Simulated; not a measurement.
Computed with PBE0-D3(BJ)/def2-SVP // PBE-D3(BJ)/def2-SVP. Isolated molecules, 0 K electronic values unless said otherwise. One relaxed conformer stands for a flexible species; it need not be the lowest.  In the def2 sets, heavy atoms carry core potentials.

Reference species: football cage [(HSn)11(methylSn)O14(OH)6]2+, six-coordinate site (charge +2, multiplicity 1).

```json
{
 "HOMO–LUMO gap": "5.76 eV",
 "HOMO": "-13.21 eV",
 "LUMO": "-7.45 eV",
 "vertical electron affinity (Delta-SCF)": "6.42 eV"
}
```

After one change: the HOMO–LUMO gap decreases by 0.60 eV; the HOMO increases by 0.65 eV; the LUMO rises by 0.05 eV; the vertical electron affinity (Delta-SCF) falls by 0.04 eV.

Q: What was changed between the two runs? The new species is one of these.
(A) football cage [(HSn)11(benzylSn)O14(OH)6]2+, six-coordinate site
(B) football cage [(HSn)11(vinylSn)O14(OH)6]2+, six-coordinate site
(C) football cage [(HSn)11(n-butylSn)O14(OH)6]2+, six-coordinate site
(D) football cage [(HSn)11(trifluoromethylSn)O14(OH)6]2+, six-coordinate site

A: C, football cage [(HSn)11(n-butylSn)O14(OH)6]2+, six-coordinate site
